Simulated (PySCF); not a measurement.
# Radial density of Po⁴³⁺ (polonium, charge +43)

r2SCAN, [Kr] 4d5, high-spin 6S determinant. Computed with PySCF 2.14 in an uncontracted even-tempered set (18 s from 4.7 bohr⁻², ratio 2.5; 14 p from 6.1 bohr⁻², ratio 2.5; 9 d from 6.1 bohr⁻², ratio 2.5; 4 f from 28 bohr⁻², ratio 2.7; 3 g from 42 bohr⁻², ratio 2.7), with scalar relativity by spin-free X2C-1e.

```csv
r (bohr),4πr²ρ (e/bohr),4πr²(ρα − ρβ)
0.0157,108.5,0.0183
0.0264,115.5,0.2093
0.0444,159.6,1.5978
0.0747,126.3,6.1225
0.126,144.9,5.3692
0.211,71.00,2.2029
0.355,54.21,18.7954
0.598,5.413,2.2035
1.01,0.01350,0.0074
```

Densities and radii are taken from the X2C orbitals without a picture-change correction, which distorts them close to the nucleus.

Spin-orbit coupling, which splits the p, d and f shells strongly at this Z, is absent. Spin-orbit coupling is strong in this species (close to jj coupling), so the high-spin LS determinant is a model state, not a physical level.

Time and hardware: the PySCF run behind this took 4.6 s of wall time on 2 threads of Arm Neoverse V1. The host was shared with other jobs. Work shared with other runs, such as the integrals, isn't counted.
